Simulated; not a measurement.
Reactions of CH₉FSi₃ (`C[Si](F)([SiH3])[SiH3]`).

Calculated with an electronic-structure code (gas phase, PBE0-D4/def2-TZVP geometries, no zero-point term in ΔE). CBS: MP2 limit from def2 TZ/QZ plus the TZ coupled-cluster correction, frozen cores. This one scheme is used for every species, atoms too. Functionals use def2-TZVPP. B3LYP here is the variant with VWN-RPA as its local correlation; programs differ in this. Open shells (•) are unrestricted, without spin–orbit coupling. Spin–orbit coupling would lower the free atoms: a little for C, F, Si. Bonds to Br are less sure, by a few kJ/mol each and by 10 to 20 or more in all where they break to atoms, as the def2 sets lack core-valence functions. Scalar relativity is left out up to krypton. One conformer a species, not always the lowest.

```
                                                                         reaction  r2SCAN-D4 (eV)  HF/CBS(def2) (eV)  B3LYP-D4 (eV)  CCSD(T)/CBS(def2) (eV)
                                `C[Si](F)([SiH3])[SiH3]` → C• + F• + 9 H• + 3 Si•           48.03              36.82          47.93                   48.08
     `C[Si](F)([SiH3])[SiH3]` + `N=C(O)F` → `C/N=C(/O)F` + `F[SiH]([SiH3])[SiH3]`            0.83               0.70           0.78                    0.81
                               `C[Si](F)([SiH3])[SiH3]` → `FC[SiH]([SiH3])[SiH3]`            2.42               2.46           2.38                    2.46
                              `C[Si](F)([SiH3])[SiH3]` → `FC([SiH3])[SiH2][SiH3]`            2.67               2.64           2.58                    2.66
`C[Si](F)([SiH3])[SiH3]` + `BO[SiH2]Br` → `B[Si](C)(F)[SiH3]` + `[SiH3]O[SiH2]Br`            0.55               0.34           0.54                    0.50
                            `C[Si](F)([SiH3])[SiH3]` → `FC([SiH3])([SiH3])[SiH3]`            2.75               2.73           2.66                    2.71
                               `C[Si](F)([SiH3])[SiH3]` → `C[SiH2][SiH](F)[SiH3]`            0.10               0.05           0.10                    0.09
                      `C[Si](F)([SiH3])[SiH3]` + H–F → `C[Si](F)(F)[SiH3]` + SiH₄           -1.65              -2.03          -1.66                   -1.62
                                `C[Si](F)([SiH3])[SiH3]` → `C[SiH2][SiH2][SiH2]F`           -0.01              -0.04           0.00                   -0.03
                      `C[Si](F)([SiH3])[SiH3]` + H₂O → `C[Si](O)(F)[SiH3]` + SiH₄           -1.18              -1.50          -1.20                   -1.18
```

Largest T1 diagnostic: 0.013, for `F[SiH]([SiH3])[SiH3]`.

Wall-clock times of runs on species here (2 to 14 atoms): PBE0-D4/def2-TZVPP single point (17 runs), 0.15 to 4.5 s each on 2 to 4 threads, plus one NVIDIA H100 GPU for 6 of the runs; r2SCAN-D4/def2-TZVPP single point (17 runs), 0.45 to 5.5 s each on 2 to 4 threads, plus one NVIDIA H100 GPU for 6 of the runs; CCSD(T)/def2-TZVPP single point (17 runs), 0.25 s to 3.9 min each on 2 to 4 threads, plus one NVIDIA H100 GPU for 7 of the runs; PBE0-D4/def2-TZVP vibrational analysis (10 runs), 0.8 s to 2.9 min each on 2 to 4 threads, plus one NVIDIA H100 GPU for one of the runs. They ran on various AMD EPYC and Arm Neoverse processors (where recorded). Some hosts and some GPUs were shared with other jobs. The program was a development build.
